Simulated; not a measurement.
Fl, 114 electrons, occupied as [Rn] 5f14 6d10 7s2 7p2 (a chosen configuration; the ground configuration is not known). Method: scalar-relativistic Kohn-Sham, TASK exchange with Perdew-Wang LDA correlation, spin-unpolarised, spherical densities, finite nucleus; meta-GGA in the generalised Kohn-Sham scheme; Fermi nuclear charge, rms radius 6.1 fm (estimated from 0.836 A^(1/3) + 0.57 fm); computed with a radial shooting solver on a logarithmic mesh with Libxc functionals.

Radial electron density D(r) = 4 pi r^2 rho(r):

r (bohr),D(r) (e/bohr)
0.0005166,39.71
0.0006063,46.95
0.0007172,55.64
0.0008416,65.03
0.0009876,75.52
0.001159,87.08
0.00136,99.61
0.001609,113.6
0.001888,127.3
0.002216,141.0
0.0026,154.1
0.003051,165.6
0.003609,175.2
0.004236,181.1
0.004971,183.0
0.005833,180.6
0.0069,174.0
0.008097,165.2
0.009502,156.5
0.01115,151.2
0.01309,152.6
0.01548,164.0
0.01817,183.9
0.02132,208.5
0.02502,230.3
0.02936,240.7
0.03473,234.0
0.04075,214.5
0.04782,195.1
0.05612,190.7
0.06586,206.8
0.07791,232.2
0.09143,239.7
0.1073,218.3
0.1259,183.1
0.1478,164.5
0.1748,175.3
0.2051,188.5
0.2407,172.0
0.2825,128.0
0.3315,89.16
0.3921,77.04
0.4601,80.30
0.54,76.25
0.6337,61.10
0.7436,44.42
0.8797,32.34
1.032,25.11
1.211,19.34
1.422,14.12
1.682,9.503
1.973,6.171
2.316,3.818
2.718,2.267
3.189,1.308
3.773,0.7195
4.427,0.3930
5.195,0.1991
6.097,0.08979
7.155,0.03510
8.464,0.01096
9.932,0.002938
11.66,0.0006103

D(r) has 5 maxima, at r = 0.00493, 0.0301, 0.0885, 0.207, 0.475 bohr, and minima at 0.0118, 0.0535, 0.150, 0.392 bohr, inside which lie 1.77, 10.43, 30.25, 62.86 electrons.

Run time: the run behind this took 0.18 s of wall time on one thread (processor not recorded).
